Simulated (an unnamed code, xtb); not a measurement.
# C6H12O: 7 structures ranked

7 gas-phase structures of C6H12O, from a drawn sample of its isomers (lower ones may exist). Each was relaxed with GFN2-xTB; where two conformers were screened, the lower at r2SCAN-D4/def2-SVP//GFN2-xTB is listed:

A. `CC1CCOCC1`, a singlet
B. `C[C@H]1C[C@](C)(O)C1`, a singlet
C. `CCC[C@@H]1O[C@H]1C`, a singlet
D. `C[C@@H]1CCCOC1`, a singlet
E. `OC1CCCCC1`, a singlet
F. `CCCC(=O)CC`, a singlet
G. `CCC(=O)C(C)C`, a singlet

**Question.** Which do you expect lowest at r2SCAN-D4/def2-SVP//GFN2-xTB, and how would the others follow?

**Answer.** Calculated order at r2SCAN-D4/def2-SVP//GFN2-xTB: E (0.0), G (9.5), F (10.5), D (34.3), A (38.1), B (91.5), C (116.7) kJ/mol. Less than 1 kcal/mol parts G and F; D and A, so the order within those pairs means little.

Energies above the lowest of each column, in kJ/mol; the last columns are at r2SCAN-D4/def2-SVP geometries and were run for some of them only (a dash: not run or not comparable):

| structure | GFN2-xTB | HF/STO-3G | r2SCAN-D4/def2-SVP//GFN2-xTB | r2SCAN-D4/def2-SVP | CCSD(T)/def2-SVP + ΔMP2/def2-TZVPP |
| --- | --- | --- | --- | --- | --- |
| E | 0.0 | 8.0 | 0.0 | 0.0 | 0.0 |
| G | 56.4 | 105.2 | 9.5 | 8.4 | 13.5 |
| F | 58.7 | 104.3 | 10.5 | 8.2 | 17.1 |
| D | 10.0 | 0.0 | 34.3 | 35.1 | 40.9 |
| A | 12.6 | 2.6 | 38.1 | 39.0 | 43.9 |
| B | 58.2 | 109.7 | 91.5 | 90.3 | 86.8 |
| C | 83.3 | 144.0 | 116.7 | – | – |

CCSD(T)/def2-SVP + ΔMP2/def2-TZVPP puts E lowest of those it was run on; HF/STO-3G picks D. Some further structures that were screened fall inside this span and aren't listed. Flexible structures stand in one conformer each, not always the lowest. Frequencies (GFN2-xTB) were run for A, B, D, E, F, G alone. The ΔMP2 step shifts differences by up to 15.8 kJ/mol, which makes them less sure. ΔMP2 is the change of the MP2 energy from the smaller to the larger basis.

Over these structures GFN2-xTB departs from r2SCAN-D4/def2-SVP//GFN2-xTB by 29.8 kJ/mol on average once a common shift is removed. The r2SCAN-D4/def2-SVP//GFN2-xTB energy: about 1.2 s on a shared host (unnamed code).

Hardware used for the timed runs behind this: 4 threads of Intel Xeon 6975P-C (Granite Rapids). The machines were shared, and the unnamed code was a development build.
